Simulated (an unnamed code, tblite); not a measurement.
Removing an electron: cis-Sn(NCMe)2Cl4 (C₄H₆Cl₄N₂Sn). Charge 0, multiplicity 1. Geometry: PBE-D4/def2-SVP. The unnamed code, gas phase; energy differences of separate SCF runs; the oxidised species was run as a doublet alone.

```
atom   x (Å)   y (Å)   z (Å)
 Sn1  -0.072  -1.239   0.103
  N2  -0.676   0.753   1.447
  C3  -1.165   0.896   2.499
  C4  -1.776   0.987   3.809
  H5  -1.957  -0.049   4.165
  H6  -2.741   1.527   3.756
  H7  -1.103   1.503   4.522
 Cl8   0.644  -2.898  -1.467
  N9   0.738   0.376  -1.563
 C10   1.238   0.426  -2.617
 C11   1.858   0.420  -3.926
 H12   1.994  -0.636  -4.239
 H13   2.848   0.916  -3.892
 H14   1.215   0.935  -4.666
Cl15  -0.955  -2.505   1.940
Cl16  -2.153  -0.674  -0.927
Cl17   2.062  -0.737   1.057
```

In the def2 sets Sn takes a core potential; there is no spin–orbit coupling. The xTB rows come from tblite. Single mean-field runs in def2-TZVP are fitted with def2-universal-jkfit. HOMO above LUMO, or a gap near zero within one spin, warns that the state may not be the lowest or that an electron is smeared out.

```tsv
level	−HOMO (eV)	vertical IE (eV)	−LUMO (eV)	HOMO–LUMO gap (eV)	remarks
GFN1-xTB	12.13	14.15	9.75	2.38	–
GFN2-xTB	11.29	13.49	9.49	1.80	–
LDA (SPW92)/def2-TZVP	6.79	9.16	3.87	2.91	gap within one spin near zero (+1 doublet)
PBE-D4/def2-TZVP	6.64	9.02	3.59	3.05	gap within one spin near zero (+1 doublet)
PBE0-D4/def2-TZVP	8.06	9.72	2.79	5.26	–
```

Relaxing the oxidised species (PBE-D4/def2-SVP) changes its energy by -0.41 eV at PBE-D4/def2-TZVP, so the adiabatic ionisation energy to this nearest minimum is 8.61 eV. At PBE0-D4/def2-TZVP it is 9.22 eV. The gap within one spin of the relaxed charge 1 doublet nearly closes, so an electron or hole may be smeared out by delocalisation error.    Raw xTB energy differences between charge states are shifted by several eV; the methods need an empirical correction for them.

Cost (inputs of 17 atoms), wall time on AMD EPYC 7R13, for example: PBE-D4/def2-TZVP single point in the unnamed code (3 runs), 6 to 7.5 s each on one NVIDIA H100 GPU, with 2 threads; PBE0-D4/def2-TZVP single point in the unnamed code (2 runs), 11 to 12 s each on one NVIDIA H100 GPU, with 2 threads. The hosts and some GPUs were shared, so the times are rough. The unnamed code was a development build.
